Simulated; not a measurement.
Basis sets compared for (H2Al-mu-OMe)3 (C3H15Al3O3). Charge 0, multiplicity 1. Geometry PBE-D4/def2-SVP. The program on 4 threads of Arm Neoverse V2 on a shared host; times are rough, and most runs start from earlier orbitals.

```xyz
24

Al    1.515    0.842    0.748
H     2.729    0.496    1.734
H     1.348    2.244   -0.005
O    -0.089    0.436    1.629
C    -0.065   -0.363    2.836
Al   -1.764    0.915    0.900
H    -2.865    0.149    1.771
H    -1.831    2.479    0.576
O    -1.450    0.054   -0.749
C    -1.990    0.636   -1.950
Al   -0.254   -1.390   -0.823
H    -0.558   -2.324    0.438
H    -0.230   -1.915   -2.339
O     1.380   -0.497   -0.573
C     2.458   -0.586   -1.518
H     0.987   -0.508    3.150
H    -0.616    0.158    3.644
H    -0.531   -1.350    2.644
H    -3.093    0.509   -1.975
H    -1.747    1.718   -1.991
H    -1.556    0.126   -2.833
H     2.140   -1.192   -2.390
H     3.342   -1.064   -1.047
H     2.739    0.428   -1.876
```

B3LYP takes the VWN-RPA correlation.

Binding counts from free atoms (Al doublet, H doublet, O triplet, C triplet) in the same basis, without a counterpoise term.

```
           level  functions  energy (Eh)  HOMO (eV)  LUMO (eV)  binding per atom (eV)  wall time
 PBE-D4/def2-SVP        213   -1075.1934      -6.39      -0.49                   3.73      3.2 s
  B3LYP-D4/6-31G        123   -1076.4361      -7.50       0.15                   3.55        3 s
PBE0-D4/def2-SVP        213   -1075.3046      -7.69       0.35                   3.69      5.5 s
```

**Question.** Estimate the rows for PBE-D4/def2-TZVP, B3LYP-D4/def2-TZVP, PBE0-D4/def2-TZVP.

**Answer.** 
| level | functions | energy (Eh) | HOMO (eV) | LUMO (eV) | binding per atom (eV) | wall time |
| --- | --- | --- | --- | --- | --- | --- |
| PBE-D4/def2-TZVP | 387 | -1075.8490 | -6.46 | -0.78 | 3.69 | 6.5 s |
| B3LYP-D4/def2-TZVP | 387 | -1076.8048 | -7.55 | -0.15 | 3.68 | 12 s |
| PBE0-D4/def2-TZVP | 387 | -1075.9490 | -7.73 | 0.03 | 3.64 | 12 s |
